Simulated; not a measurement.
Relaxation of Si(Me)4 (intended: SMILES C[Si](C)(C)C; torsions set: C1-Si2-C3-H9 = 90 deg, C1-Si2-C4-H12 = 90 deg). Method: PBE0/def2-TZVP, restricted.

Input:
```yaml
crystal:
  periodic: [false, false, false]
  atoms:
    - { symbol: C, position_ang: [-0.3937, -1.2143, -1.4189] }
    - { symbol: Si, position_ang: [0.0001, -0.0021, 0.0023] }
    - { symbol: C, position_ang: [-0.0016, 1.7858, -0.6676] }
    - { symbol: C, position_ang: [-1.3248, -0.1619, 1.3651] }
    - { symbol: C, position_ang: [1.7203, -0.4092, 0.7226] }
    - { symbol: H, position_ang: [-1.3679, -1.012, -1.8542] }
    - { symbol: H, position_ang: [-0.3983, -2.2435, -1.0722] }
    - { symbol: H, position_ang: [0.3412, -1.1425, -2.2153] }
    - { symbol: H, position_ang: [-0.989, 2.2331, -0.5985] }
    - { symbol: H, position_ang: [0.2985, 1.8169, -1.7109] }
    - { symbol: H, position_ang: [0.6835, 2.419, -0.1119] }
    - { symbol: H, position_ang: [-1.0449, -0.9085, 2.1022] }
    - { symbol: H, position_ang: [-1.4719, 0.7766, 1.8919] }
    - { symbol: H, position_ang: [-2.2848, -0.4565, 0.9513] }
    - { symbol: H, position_ang: [1.7581, -1.4217, 1.1134] }
    - { symbol: H, position_ang: [2.4952, -0.3227, -0.0335] }
    - { symbol: H, position_ang: [1.9797, 0.2637, 1.5345] }
basis:
  gaussian: { orbitals: def2-TZVP }
hamiltonian:
  xc: pbe0
magnetization:
  spin_polarized: false
relax:
  f_tol: 0.004
  max_steps: 150
  escape_saddle: false
```

Output:

```
[...]
integrals: 0.17 GiB planned
1516 factors; their error is unknown
mean field: 1.53 GiB planned
mean field -12216.02508614 eV, -448.9306415964 hartree, gradient 6.3e-6 eV, S^2 0.000000; 0 other end points of the search recorded, 0 dependent functions left out
the calculation of the forces begins
reference -12216.02512281 eV, -448.9306429440 hartree; 25, 25 occupied and 208, 208 virtual orbitals, 1516 factors
relax step   2: F+E_penalty+E_count = -12216.02508614 eV  Δ(F+E_penalty+E_count) = -5.493e-2 eV  max|allowed force component| = 2.588e-1 eV/Å  Δτ_max = 0.1125 Å  (28 SCF iters, accepted)
these checks for a lower state are left out or cut short: starts, cluster_reference, orbital_swaps, neighbouring_geometries, increment
integrals: 0.17 GiB planned
1516 factors; their error is unknown
mean field: 1.53 GiB planned
mean field -12216.05991712 eV, -448.9319216113 hartree, gradient 1.3e-5 eV, S^2 0.000000; 0 other end points of the search recorded, 0 dependent functions left out
the calculation of the forces begins
reference -12216.05995351 eV, -448.9319229485 hartree; 25, 25 occupied and 208, 208 virtual orbitals, 1516 factors
relax step   3: F+E_penalty+E_count = -12216.05991712 eV  Δ(F+E_penalty+E_count) = -3.483e-2 eV  max|allowed force component| = 3.043e-2 eV/Å  Δτ_max = 0.2000 Å  (26 SCF iters, accepted)
these checks for a lower state are left out or cut short: starts, cluster_reference, orbital_swaps, neighbouring_geometries, increment
integrals: 0.17 GiB planned
1516 factors; their error is unknown
mean field: 1.53 GiB planned
mean field evaluation 32: about -12215.6935 eV, gradient 9.5e0 eV
mean field -12216.02433853 eV, -448.9306141224 hartree, gradient 1.6e-5 eV, S^2 0.000000; 0 other end points of the search recorded, 0 dependent functions left out
the calculation of the forces begins
reference -12216.02437490 eV, -448.9306154589 hartree; 25, 25 occupied and 208, 208 virtual orbitals, 1516 factors
relax step   4: F+E_penalty+E_count = -12216.02433853 eV  Δ(F+E_penalty+E_count) = +3.558e-2 eV  max|allowed force component| = 7.028e-1 eV/Å  Δτ_max = 0.1931 Å  (26 SCF iters, rejected (line search))
these checks for a lower state are left out or cut short: starts, cluster_reference, orbital_swaps, neighbouring_geometries, increment
integrals: 0.17 GiB planned
1516 factors; their error is unknown
mean field: 1.53 GiB planned
mean field -12216.06861874 eV, -448.9322413901 hartree, gradient 6.2e-6 eV, S^2 0.000000; 0 other end points of the search recorded, 0 dependent functions left out
the calculation of the forces begins
reference -12216.06865500 eV, -448.9322427226 hartree; 25, 25 occupied and 208, 208 virtual orbitals, 1516 factors
relax step   5: F+E_penalty+E_count = -12216.06861874 eV  Δ(F+E_penalty+E_count) = -8.702e-3 eV  max|allowed force component| = 2.228e-2 eV/Å  Δτ_max = 0.0965 Å  (27 SCF iters, accepted)
these checks for a lower state are left out or cut short: starts, cluster_reference, orbital_swaps, neighbouring_geometries, increment
integrals: 0.17 GiB planned
1516 factors; their error is unknown
mean field: 1.53 GiB planned
mean field -12216.07116833 eV, -448.9323350857 hartree, gradient 6.1e-6 eV, S^2 0.000000; 0 other end points of the search recorded, 0 dependent functions left out
the calculation of the forces begins
reference -12216.07120454 eV, -448.9323364165 hartree; 25, 25 occupied and 208, 208 virtual orbitals, 1516 factors
relax step   6: F+E_penalty+E_count = -12216.07116833 eV  Δ(F+E_penalty+E_count) = -2.550e-3 eV  max|allowed force component| = 1.600e-1 eV/Å  Δτ_max = 0.0998 Å  (27 SCF iters, accepted)
these checks for a lower state are left out or cut short: starts, cluster_reference, orbital_swaps, neighbouring_geometries, increment
integrals: 0.17 GiB planned
1516 factors; their error is unknown
mean field: 1.53 GiB planned
mean field -12216.07388367 eV, -448.9324348724 hartree, gradient 6.6e-6 eV, S^2 0.000000; 0 other end points of the search recorded, 0 dependent functions left out
the calculation of the forces begins
reference -12216.07391984 eV, -448.9324362020 hartree; 25, 25 occupied and 208, 208 virtual orbitals, 1516 factors
relax step   7: F+E_penalty+E_count = -12216.07388367 eV  Δ(F+E_penalty+E_count) = -2.715e-3 eV  max|allowed force component| = 4.579e-2 eV/Å  Δτ_max = 0.0173 Å  (29 SCF iters, accepted)
these checks for a lower state are left out or cut short: starts, cluster_reference, orbital_swaps, neighbouring_geometries, increment
integrals: 0.17 GiB planned
1516 factors; their error is unknown
mean field: 1.53 GiB planned
mean field evaluation 64: about -12216.0745 eV, gradient 2.6e-3 eV
mean field -12216.07452923 eV, -448.9324585963 hartree, gradient 6.6e-6 eV, S^2 0.000000; 0 other end points of the search recorded, 0 dependent functions left out
the calculation of the forces begins
reference -12216.07456539 eV, -448.9324599254 hartree; 25, 25 occupied and 208, 208 virtual orbitals, 1516 factors
relax step   8: F+E_penalty+E_count = -12216.07452923 eV  Δ(F+E_penalty+E_count) = -6.456e-4 eV  max|allowed force component| = 2.396e-3 eV/Å  Δτ_max = 0.0232 Å  (28 SCF iters, accepted)
these checks for a lower state are left out or cut short: starts, cluster_reference, orbital_swaps, neighbouring_geometries, increment
integrals: 0.17 GiB planned
1516 factors; their error is unknown
mean field: 1.53 GiB planned
mean field -12216.07470982 eV, -448.9324652331 hartree, gradient 6.5e-6 eV, S^2 0.000000; 0 other end points of the search recorded, 0 dependent functions left out
the calculation of the forces begins
reference -12216.07474599 eV, -448.9324665624 hartree; 25, 25 occupied and 208, 208 virtual orbitals, 1516 factors
relax step   9: F+E_penalty+E_count = -12216.07470982 eV  Δ(F+E_penalty+E_count) = -1.806e-4 eV  max|allowed force component| = 3.849e-3 eV/Å  Δτ_max = 0.0214 Å  (28 SCF iters, accepted)
these checks for a lower state are left out or cut short: starts, cluster_reference, orbital_swaps, neighbouring_geometries, increment
integrals: 0.17 GiB planned
1516 factors; their error is unknown
mean field: 1.53 GiB planned
mean field -12216.07472468 eV, -448.9324657791 hartree, gradient 6.6e-6 eV, S^2 0.000000; 0 other end points of the search recorded, 0 dependent functions left out
the calculation of the forces begins
reference -12216.07476085 eV, -448.9324671084 hartree; 25, 25 occupied and 208, 208 virtual orbitals, 1516 factors
relax step  10: F+E_penalty+E_count = -12216.07472468 eV  Δ(F+E_penalty+E_count) = -1.486e-5 eV  max|allowed force component| = 6.369e-4 eV/Å  Δτ_max = 0.0062 Å  (29 SCF iters, accepted)
integrals: 0.17 GiB planned
1516 factors; their error is unknown
mean field: 1.53 GiB planned
mean field evaluation 96: about -12216.0747 eV, gradient 4.6e-4 eV
mean field -12216.07472468 eV, -448.9324657791 hartree, gradient 2.2e-5 eV, S^2 0.000000; 1 other end points of the search recorded, 0 dependent functions left out
the calculation of the forces begins
reference -12216.07476085 eV, -448.9324671084 hartree; 25, 25 occupied and 208, 208 virtual orbitals, 1516 factors
Total energy: -12216.07476085 eV, -448.9324671084 hartree
Atom 0 at    -0.409432    -1.223609    -1.363975 Å, force     0.000282    -0.000051    -0.000029 eV/Å
Atom 1 at    -0.000053     0.000052    -0.000007 Å, force     0.000045    -0.000063    -0.000064 eV/Å
Atom 2 at    -0.033667     1.744567    -0.693304 Å, force     0.000344     0.000635    -0.000498 eV/Å
Atom 3 at    -1.267394    -0.150617     1.377042 Å, force    -0.000477    -0.000535     0.000637 eV/Å
Atom 4 at     1.710338    -0.370210     0.680300 Å, force    -0.000063    -0.000238    -0.000108 eV/Å
Atom 5 at    -1.401641    -1.032631    -1.782150 Å, force     0.000199     0.000082     0.000429 eV/Å
Atom 6 at    -0.398827    -2.251053    -0.989722 Å, force     0.000072     0.000199    -0.000136 eV/Å
Atom 7 at     0.313529    -1.160597    -2.182009 Å, force    -0.000150     0.000080     0.000155 eV/Å
Atom 8 at    -1.019220     1.990315    -1.098431 Å, force     0.000472    -0.000071     0.000215 eV/Å
Atom 9 at     0.695911     1.863981    -1.499084 Å, force    -0.000305     0.000334    -0.000006 eV/Å
Atom 10 at     0.201162     2.481922     0.079354 Å, force    -0.000112    -0.000484    -0.000271 eV/Å
Atom 11 at    -1.271934    -1.158325     1.801692 Å, force    -0.000218     0.000314     0.000275 eV/Å
Atom 12 at    -1.054964     0.550882     2.188589 Å, force    -0.000156    -0.000303    -0.000358 eV/Å
Atom 13 at    -2.276130     0.060218     1.011209 Å, force     0.000575    -0.000049     0.000013 eV/Å
Atom 14 at     1.762077    -1.382358     1.091036 Å, force    -0.000098     0.000219    -0.000043 eV/Å
Atom 15 at     2.472354    -0.288967    -0.099798 Å, force    -0.000134    -0.000106     0.000167 eV/Å
Atom 16 at     1.977590     0.326631     1.479557 Å, force    -0.000277     0.000037    -0.000377 eV/Å
Dipole moment:     0.000018    -0.000017    -0.000012 e Å
```

Vibrations at the relaxed geometry, end of the output:

```
Atom 10 at     0.201162     2.481922     0.079353 Å, force    -0.000114    -0.000559    -0.000219 eV/Å
Atom 11 at    -1.271934    -1.158325     1.801692 Å, force    -0.000148     0.000279     0.000180 eV/Å
Atom 12 at    -1.054964     0.550882     2.188589 Å, force    -0.000103    -0.000247    -0.000468 eV/Å
Atom 13 at    -2.276130     0.060218     1.011209 Å, force     0.000634    -0.000046    -0.000084 eV/Å
Atom 14 at     1.762077    -1.382358     1.091036 Å, force    -0.000224     0.000210    -0.000086 eV/Å
Atom 15 at     2.472354    -0.288967    -0.099798 Å, force    -0.000233    -0.000118     0.000114 eV/Å
Atom 16 at     1.977590     0.326631     1.479557 Å, force    -0.000368     0.000101    -0.000447 eV/Å
Dipole moment:     0.000018    -0.000015    -0.000014 e Å
Vibrations: 141.75 165.15 165.25 165.33 182.62 182.63 230.85 230.86 230.86 592.07 672.55 672.56 672.57 700.44 700.49 700.52 821.41 821.42 878.40 878.40 878.41 1272.27 1272.27 1272.28 1284.39 1443.34 1443.34 1443.35 1447.14 1447.16 1463.27 1463.28 1463.29 3042.03 3042.06 3042.08 3043.62 3123.38 3123.39 3123.99 3123.99 3124.00 3126.02 3126.05 3126.06 cm⁻¹, zero-point energy 4.002620 eV
```

Outcome: the intended bonds are there; minimum. Bonds are judged by distance (1.2 times the sum of covalent radii, 1.32 for bridging hydrogen, 1.5 where pieces are held stiffly; atoms across a flat four-ring of two O, N, S or halogen bridges, and doubly bridged s-block atoms, are not joined).
